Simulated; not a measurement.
Calculated with an electronic-structure code (gas phase, PBE0-D4/def2-TZVP geometries, no zero-point term in ΔE). CBS: MP2 limit from def2 TZ/QZ plus the TZ coupled-cluster correction, frozen cores. DFT in def2-TZVPP. For Se outer-core shells are correlated without core-valence functions, which leaves a few kJ/mol of doubt a bond. Scalar relativity is left out up to krypton. One conformer a species, not always the lowest.

Consider the redistribution: `N[SiH2]N[SiH](N)F` + `OC[SeH]` → `N[SiH](F)[SeH]` + `N[SiH2]NCO`.

(1) Is it downhill or uphill in electronic energy at CCSD(T)/CBS, and by how much? (An estimate is asked.)

(2) What do these levels give: PBE-D4, PBE0-D4, ωB97X-V, ωB97M-V, PBE, PBE0, MP2/def2-TZVPP, SCS-MP2/def2-TZVPP, MP2/def2-QZVPP, SCS-MP2/def2-QZVPP, HF/CBS(def2), CCSD/CBS(def2)? (Estimate.)

Largest T1 diagnostic among the species: 0.011.

Answers

(1) The calculation gave: Uphill: ΔE = +25.4 kJ/mol.

(2) The calculation gave: PBE-D4 22.2, PBE0-D4 20.6, ωB97X-V 22.3, ωB97M-V 25.7, PBE 18.6, PBE0 17.4, MP2/def2-TZVPP 28.8, SCS-MP2/def2-TZVPP 28.5, MP2/def2-QZVPP 27.3, SCS-MP2/def2-QZVPP 27.2, HF/CBS(def2) 19.8, CCSD/CBS(def2) 23.9 kJ/mol.

In def2-TZVPP, CCSD(T) changes the Hartree–Fock value by +9.3 kJ/mol (the triples alone add +1.6 kJ/mol) and MP2 changes it by +9.6 kJ/mol. The D4 term adds +5.7 kJ/mol with B3LYP and +3.2 kJ/mol with PBE0; it sums over pairs of atoms, weighted by their polarisabilities, and B3LYP, whose exchange is more repulsive, gets the larger term.

B3LYP here is the variant with VWN-RPA as its local correlation; programs differ in this.

Wall-clock times of runs on species here (7 to 14 atoms): PBE-D4/def2-TZVPP single point (4 runs), 1.8 to 3.3 s each on 2 to 4 threads, plus one NVIDIA H100 GPU for one of the runs; PBE0-D4/def2-TZVP vibrational analysis (2 runs), 61 to 99 s each on 2 to 4 threads. They ran on various AMD EPYC and Arm Neoverse processors (where recorded). Some hosts and some GPUs were shared, so the times are rough. The program was a development build.
